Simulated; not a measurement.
Reactions of C5H10, SMILES `C=CC(C)C`.

Computed with an electronic-structure code on PBE0-D4/def2-TZVP structures; ΔE is electronic, products minus reactants. CCSD(T)/CBS adds triple-zeta CCSD(T) − MP2 to the extrapolated MP2 energy (def2 sets, frozen cores). This one scheme is used for every species. DFT in def2-TZVPP. def2 core potentials past Kr. For Ga, Se, Sn outer-core shells are correlated without core-valence functions, which leaves a few kJ/mol of doubt a bond. Scalar relativity is left out up to krypton. Each species was taken in one conformer, which may not be the lowest.

```csv
reaction,PBE-D4 (kJ/mol),CCSD(T)/CBS(def2) (kJ/mol)
`C=CC(C)C` + `NC=[Se]` → `CNC=[Se]` + `C=CCC`,15,18
`C=CC(C)C` + `[OH][Sn][F]` → `CC(C)[O][Sn][F]` + `C=C`,31,33
`C=CC(C)C` + `[OH][AlH2]` → `CC(C)[O][AlH2]` + `C=C`,46,50
`C=CC(C)C` + `OB(O)Cl` → `C=COB(O)Cl` + `CCC`,33,44
`C=CC(C)C` + `[F][GaH2]` → `C=[CH][GaH][F]` + `CCC`,-27,-31
`C=CC(C)C` + `O[SiH2][SeH]` → `C[Se][SiH2]O` + `C=CCC`,10,15
```

Largest T1 diagnostic: 0.018, for `[OH][Sn][F]`.

Wall-clock times of runs on species here: PBE0-D4/def2-TZVP vibrational analysis (11 runs), 12 s to 4.1 min each. They ran on 2 to 4 threads of various AMD EPYC and Arm Neoverse processors (where recorded). Some shared hosts; development build.
